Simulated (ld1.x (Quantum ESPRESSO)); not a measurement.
# Yb ultrasoft: all-electron and pseudo phase curves

Yb (Z = 70), ultrasoft, made with ld1.x (Quantum ESPRESSO) 7.5 (PBE, fully relativistic). Core [Kr] 4d10 4f13, reference 5s2 5p6 5d2 6s1 6p0. Waves: 5s (bound): rcut 2.30, rcutus 2.80 bohr; 6s (bound): rcut 2.30, rcutus 2.80 bohr; 5p (bound): rcut 3.24, rcutus 3.86 bohr; 6p (bound, empty): rcut 3.24, rcutus 3.86 bohr; 5d (bound): rcut 1.74, rcutus 2.44 bohr; 5d channel at 2.35 Ry: rcut 1.74, rcutus 2.44 bohr. Local part: all-electron potential smoothed inside 2.06 bohr (lloc = -1). Core correction: Bessel-smoothed model core, default radius (core density twice the valence density). Augmentation charge: PSQ, inside the norm-conserving radii.

Open shells are filled in proportion to 2j + 1 (rel_dist='average').

The phase is arctan(r·u′/u) with u = r·R(r), unwrapped; energies in Ry, scanned from -6 to 5 Ry. A pole is an energy at which the radial function vanishes at the test radius. The pseudo phase is shifted by a multiple of π to meet the all-electron one at the reference energy, and phase errors are pseudo minus all-electron; the curves can meet again beyond the range given. Levels narrower than the energy grid can be missing from the lists of poles. n/a: not evaluated, since a narrow level or a reset projector energy made the automatic matching unsafe.

```json
{"channel": "s", "radius (bohr)": "4.19", "reference energy (Ry)": "-0.32", "poles, all-electron": "0.18, 3.32", "poles, pseudo": "0.18, 3.55", "unbroken range about the reference energy with phases within 0.05 rad": "below 1.3", "phase error 1 Ry above the reference energy (rad)": "+0.004"}
{"channel": "p1/2", "radius (bohr)": "4.19", "reference energy (Ry)": "-0.11", "poles, all-electron": "0.74, 4.06", "poles, pseudo": "0.72, 3.69", "unbroken range about the reference energy with phases within 0.05 rad": "below 1.5", "phase error 1 Ry above the reference energy (rad)": "-0.011"}
{"channel": "p3/2", "radius (bohr)": "4.19", "reference energy (Ry)": "-0.09", "poles, all-electron": "0.91, 4.36", "poles, pseudo": "0.86, 3.69", "unbroken range about the reference energy with phases within 0.05 rad": "n/a", "phase error 1 Ry above the reference energy (rad)": "n/a"}
{"channel": "d3/2", "radius (bohr)": "4.19", "reference energy (Ry)": "-0.12", "poles, all-electron": "0.05, 2.19", "poles, pseudo": "0.05, 2.25, 4.40", "unbroken range about the reference energy with phases within 0.05 rad": "below 0.6", "phase error 1 Ry above the reference energy (rad)": "+0.281"}
{"channel": "d5/2", "radius (bohr)": "4.19", "reference energy (Ry)": "-0.10", "poles, all-electron": "0.09, 2.24", "poles, pseudo": "0.09, 1.73, 2.24", "unbroken range about the reference energy with phases within 0.05 rad": "below 0.7", "phase error 1 Ry above the reference energy (rad)": "+0.191"}
```

The ghost test of this file was not conclusive. Its overlap operator is not positive definite in a basis up to 400 Ry (lowest eigenvalue s -0.07, d3/2 -35037.37, d5/2 -11.43), so the file is unfit for use: the generalised eigenproblem breaks down once the basis is large enough, and its test numbers describe a broken file.

Phases in the d5/2 channel:

| E (Ry) | all-electron | pseudo |
| --- | --- | --- |
| -6.00 | 1.473 | 1.473 |
| -5.48 | 1.468 | 1.468 |
| -4.96 | 1.463 | 1.463 |
| -4.44 | 1.457 | 1.457 |
| -3.92 | 1.450 | 1.450 |
| -3.40 | 1.441 | 1.441 |
| -2.88 | 1.429 | 1.429 |
| -2.36 | 1.414 | 1.414 |
| -1.84 | 1.393 | 1.393 |
| -1.32 | 1.358 | 1.359 |
| -0.80 | 1.289 | 1.290 |
| -0.28 | 0.908 | 0.910 |
| 0.24 | -1.719 | -1.714 |
| 0.76 | -2.283 | -2.212 |
| 1.28 | -4.310 | -4.213 |
| 1.80 | -4.621 | -7.831 |
| 2.32 | -4.726 | -7.867 |
| 2.84 | -4.809 | -7.956 |
| 3.36 | -4.953 | -8.163 |
| 3.88 | -6.031 | -10.387 |
| 4.40 | -7.591 | -10.865 |
| 4.92 | -7.752 | -10.955 |

The calculation behind this took 2.1 s on one thread (processor not recorded).
